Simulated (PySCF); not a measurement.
H$_{2}$BO$_{2}$, charge +1, singlet, at a GFN2-xTB geometry (a state made from the parent by changing its charge); CASSCF(2,4)/6-31G (PySCF).

This input is right and runs as meant.

The PySCF input:
```python
from pyscf import gto, scf, mcscf
import numpy

mol = gto.M(
    atom='''
O     1.14716344    0.08937725   -0.41531717
B    -0.00000000    0.00000000    0.00000000
O    -1.14716344   -0.08937725    0.41531717
H     2.03631676    0.17672398   -0.75393105
H    -2.03631676   -0.17672398    0.75393105
''',
    basis='6-31g',
    charge=1,
    verbose=3,
)

mf = scf.RHF(mol)
mf.kernel()
mc = mcscf.CASSCF(mf, 4, 2)
mc.fix_spin_(ss=0.0)
mc.kernel()
occ = numpy.linalg.eigvalsh(mc.fcisolver.make_rdm1(mc.ci, mc.ncas, mc.nelecas))[::-1]
ss = mc.fcisolver.spin_square(mc.ci, mc.ncas, mc.nelecas)[0]
print('natural occupations', occ.round(4), ' <S^2>', round(ss, 4))
```

It converges to -175.32121 Eh.

Edit:
```diff
 mf.kernel()
-mc = mcscf.CASSCF(mf, 4, 2)
+mc = mcscf.CASSCF(mf, 4, 3)
 mc.fix_spin_(ss=0.0)
```

**Question.** Predict the outcome of the edited job.

**Answer.** The active electrons leave an odd number for the core. The run stops with an error: `AssertionError`.

Edit:
```diff
 mc.fix_spin_(ss=0.0)
+mc.max_cycle_macro = 1
 mc.kernel()
```

**Question.** Predict the outcome of the edited job.

**Answer.** max_cycle_macro is too small. The run doesn't converge: `natural occupations [1.9898e+00 1.0100e-02 1.0000e-04 0.0000e+00]  <S^2> 0.0`.
